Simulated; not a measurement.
Consider the ligand exchange at a Ge–O bond: `[CH3][GeH2][O]C=S` + `N=CO` → `[CH3][GeH2]/[N]=C\O` + `OC=S`.

Calculated with an electronic-structure code (gas phase, PBE0-D4/def2-TZVP geometries, no zero-point term in ΔE). CCSD(T)/CBS is the MP2 limit (def2-TZVPP, def2-QZVPP) plus CCSD(T) − MP2 in def2-TZVPP, frozen cores. This one scheme is used for every species. Functionals use def2-TZVPP. For Ge outer-core shells are correlated without core-valence functions, which leaves a few kJ/mol of doubt a bond. Scalar relativity is left out up to krypton. Each species was taken in one conformer, which may not be the lowest.

| level | ΔE (eV) |
| --- | --- |
| r2SCAN-D4 | 0.42 |
| ωB97X-V | 0.45 |
| ωB97M-V | 0.43 |
| B2PLYP | 0.45 |
| PBE0 | 0.40 |
| HF/def2-TZVPP | 0.55 |
| SCS-MP2/def2-TZVPP | 0.44 |
| MP2/def2-QZVPP | 0.41 |

Problem. What does CCSD(T)/CBS give? (Estimate.)

Solution. Computed: +0.41 eV. The listed levels differ from it by 0.01, 0.04, 0.02, 0.04, -0.01, 0.14, 0.03, 0.00 eV.

Largest T1 diagnostic among the species: 0.018.

In def2-TZVPP, CCSD(T) changes the Hartree–Fock value by −0.14 eV (the triples alone add −0.02 eV) and MP2 changes it by −0.15 eV.

CCSD(T)/CBS has its own doubt, a few kJ/mol and more with outer-core shells, so smaller differences from it don't rank the levels.

Wall-clock times of runs on species here (5 to 12 atoms): PBE0-D4/def2-TZVPP single point (4 runs), 0.85 to 3.9 s each on 2 to 4 threads; CCSD(T)/def2-QZVPP single point (2 runs), 38 s to 9.2 min each on 2 threads. They ran on various Arm Neoverse and Intel Xeon processors. The hosts were shared with other jobs. The program was a development build.
